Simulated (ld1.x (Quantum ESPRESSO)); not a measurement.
Pseudopotential generation for Md (Z = 101): TM, PBE, fully relativistic.

- Element: mendelevium
- Generator: ld1.x (Quantum ESPRESSO) 7.5
- Type: norm-conserving Troullier–Martins (Kleinman–Bylander form)
- Functional: PBE
- Relativity: fully relativistic
- Frozen core: [Xe] 4f14 5d10
- Valence charge: 23
- Reference configuration: 5f13 6s2 6p6 6d0 7s0.5 7p0 (charge +1.5)
- Partial waves: 6s (bound): rc 1.58 bohr; 6p (bound): rc 1.70 bohr; 5f (bound): rc 1.45 bohr; 6d (bound, empty): rc 3.70 bohr
- Local potential: the d channel
- Core correction: a·sin(br)/r model core inside 1.15 bohr

Open shells are filled in proportion to 2j + 1 (rel_dist='average').

Occupied shells without a wave of their own: 7s. They enter only through the test configuration that unscreens the potential, and ld1.x also counts them in the model core charge.

Poles of the logarithmic derivatives, all-electron (AE) and pseudo (PS). s: poles at -0.4, 3.2 (AE) and -0.6, 2.2 (PS) Ry. p1/2: poles at 0.2, 4.0 (AE) and 0.1, 3.9 (PS) Ry. p3/2: poles at -2.4, 0.7, 4.9 (AE) and -2.4, 0.6, 4.3 (PS) Ry. d3/2: poles at -0.5, 2.1 (AE) and -0.5, 2.3 (PS) Ry. d5/2: poles at -0.4, 2.3 (AE) and -0.5, 2.3 (PS) Ry. f5/2: poles at 1.3, 4.6 (AE) and 1.3 (PS) Ry. f7/2: poles at 1.3, 4.7 (AE) and 1.4 (PS) Ry. Test radius 4.02 bohr.

* Cutoffs needed: 160 Ry and 260 Ry (the cutoffs (Ry, on a coarse ladder) from which the occupation-weighted sum of valence levels, in a spherical-Bessel basis at the reference potential, stays within 10 and 1 mRy of its value at 400 Ry)
* Ghost test: no extra level below or beside the all-electron valence levels (s, p1/2, p3/2, f5/2, f7/2, d3/2, d5/2 tested) (spherical-Bessel basis up to 400 Ry, 20 bohr box)
* Largest excitation error: +767 meV (all-electron minus pseudo) for 5f13 6s2 6p6 6d0 7s2 7p0, out of 7 test configurations

The potential misses its own reference levels by up to 0.9 eV. ld1.x takes every shell without a wave as core, so the model core holds the 7s electrons as well and exchange and correlation see them twice. This cancels in the reference configuration, but the file is broken for other ones, and its errors say nothing about a proper core correction.

Timing: the calculation behind this took 3 s on one thread (processor not recorded).
